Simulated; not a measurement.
Reaction (ligand exchange at the Si–O bond): `CBO[SiH2]C` + `CC=N` → `C/C=N\[SiH2]C` + `CBO`

Gas-phase electronic energies from the program, PBE0-D4/def2-TZVP geometries. CCSD(T)/CBS adds triple-zeta CCSD(T) − MP2 to the extrapolated MP2 energy (def2 sets, frozen cores). Functionals use def2-TZVPP. B3LYP here is the variant with VWN-RPA as its local correlation; programs differ in this. HSE06 is defined as in plane-wave codes. Each species was taken in one conformer, which may not be the lowest.

```json
{"level": "r2SCAN-D4", "ΔE (kcal/mol)": "12.1", "difference from CCSD(T)/CBS": "-1.2"}
{"level": "HSE06-D4", "ΔE (kcal/mol)": "11.3", "difference from CCSD(T)/CBS": "-2.0"}
{"level": "PBE", "ΔE (kcal/mol)": "10.8", "difference from CCSD(T)/CBS": "-2.5"}
{"level": "B3LYP", "ΔE (kcal/mol)": "13.1", "difference from CCSD(T)/CBS": "-0.2"}
{"level": "r2SCANh", "ΔE (kcal/mol)": "12.5", "difference from CCSD(T)/CBS": "-0.8"}
{"level": "BHLYP", "ΔE (kcal/mol)": "14.2", "difference from CCSD(T)/CBS": "0.9"}
{"level": "LC-ωPBE", "ΔE (kcal/mol)": "12.6", "difference from CCSD(T)/CBS": "-0.7"}
{"level": "RPA@PBE/def2-TZVPP", "ΔE (kcal/mol)": "13.8", "difference from CCSD(T)/CBS": "0.5"}
{"level": "HF/def2-QZVPP", "ΔE (kcal/mol)": "16.3", "difference from CCSD(T)/CBS": "3.0"}
{"level": "CCSD/CBS(def2)", "ΔE (kcal/mol)": "13.9", "difference from CCSD(T)/CBS": "0.6"}
{"level": "CCSD(T)/CBS", "ΔE (kcal/mol)": "13.3", "difference from CCSD(T)/CBS": "0"}
```

(1) What do rigid-rotor, harmonic-oscillator terms from PBE0-D4/def2-TZVP frequencies (298.15 K, 1 bar) make of the CCSD(T)/CBS value? (An estimate is asked.)

Largest T1 diagnostic among the species: 0.012.

## Answers

(1) Computed: ΔZPE = 0.0 kcal/mol, ΔH = +13.2 kcal/mol, ΔS = -8 J/(mol·K), ΔG = +13.7 kcal/mol. Modes under 50 cm⁻¹ make the entropy rough.

In def2-TZVPP, CCSD(T) changes the Hartree–Fock value by −2.6 kcal/mol (the triples alone add −0.6 kcal/mol) and MP2 changes it by −3.4 kcal/mol. At CCSD(T), def2-SVP lies −1.0 kcal/mol from the extrapolated value and def2-TZVPP +0.1 kcal/mol.

CCSD(T)/CBS has its own doubt, a few kJ/mol and more with outer-core shells, so smaller differences from it don't rank the levels.

Wall times of runs on species here (8 to 14 atoms): HSE06-D4/def2-TZVPP single point, 1.4 s on 2 threads; r2SCAN-D4/def2-TZVPP single point (4 runs), 1.8 to 6 s each on 2 to 4 threads; LC-wPBE/def2-TZVPP single point (2 runs), 3.2 to 3.4 s each on 4 threads; MP2/def2-QZVPP single point (4 runs), 6.5 to 35 s each on 2 to 4 threads; PBE0-D4/def2-TZVP relaxation (4 runs), 9.5 to 38 s each on 2 to 4 threads; PBE0-D4/def2-TZVP vibrational analysis (4 runs), 29 s to 3.8 min each on 2 to 4 threads. They ran on Arm Neoverse V1 or Intel Xeon Platinum 8259CL (where recorded). Some hosts were shared, and the program was a development build.
